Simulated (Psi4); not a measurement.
The Psi4 input:
```
memory 2 GB

molecule {
0 2
  C    -0.00495017   -0.00528924    0.30398563
  Cl   -0.00002372    1.67596123   -0.00662262
  Cl    1.45179868   -0.83693332   -0.02670425
  Cl   -1.45002785   -0.83716112   -0.07396218
}

set basis def2-sv(p)
set reference uks

energy('wb97m-v')
print_variables()
```

Q: What does this run give for the total energy, nuclear repulsion energy, <S^2>, number of basis functions, dipole moment?

A: 
The total energy is -1418.0976 Eh. The nuclear repulsion energy comes out as 252.7962 Eh. The <S^2> is 0.753, the number of basis functions is 68 and the dipole moment comes out as 0.25 D.

These values belong to the state on which the SCF converged, which isn't shown to be the lowest.
